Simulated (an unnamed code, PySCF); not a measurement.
Pair of molecules: HF (SMILES F) (first 2 atoms) with CHF3 (SMILES FC(F)F); geometry from B3LYP-D3(BJ)/def2-TZVP, rigid monomers moved along the line of their centres of mass till H2···F3 is 2.33 Å.
(charge 0, multiplicity 1):
```xyz
7

F      0.2502     0.2326    -0.1442
H     -0.0247     0.9142     0.4229
F     -0.1889     1.1124     2.7433
C      0.1954    -0.0627     3.3081
F     -0.8445    -0.5459     3.9914
F      1.1892     0.2000     4.1595
H      0.5136    -0.7559     2.5308
```

Counterpoise-corrected where a basis set is named; no monomer relaxation.

Correlated levels freeze the cores. CBS(a, b) extrapolates the correlation energy as X⁻³ and adds the Hartree–Fock energy of set b.

Programs: unnamed code (Gaussian orbitals); PySCF for the dispersion terms. Values without a source in brackets are computed.

PBE/def2-TZVPPD gives -99.1 meV for the interaction energy.

**Question.** How do the other levels lie against it? Give each less PBE: PBE-D3(BJ)/def2-TZVPPD, r2SCAN/def2-TZVPPD, B3LYP/def2-TZVPPD, wB97M-V/def2-TZVPPD, MP2/CBS(aug-cc-pVDZ, aug-cc-pVTZ), MP2/CBS(aug-cc-pVDZ, aug-cc-pVTZ) + ΔCCSD(T)/aug-cc-pVDZ.

**Answer.** PBE-D3(BJ)/def2-TZVPPD -17.5; r2SCAN/def2-TZVPPD -16.5; B3LYP/def2-TZVPPD 11.9; wB97M-V/def2-TZVPPD -14.8; MP2/CBS(aug-cc-pVDZ, aug-cc-pVTZ) -11.5; MP2/CBS(aug-cc-pVDZ, aug-cc-pVTZ) + ΔCCSD(T)/aug-cc-pVDZ -14.6 meV. 1 of 6 lie above PBE; the widest gap is to PBE-D3(BJ)/def2-TZVPPD.

The unnamed code is a quantum-chemistry and plane-wave program.
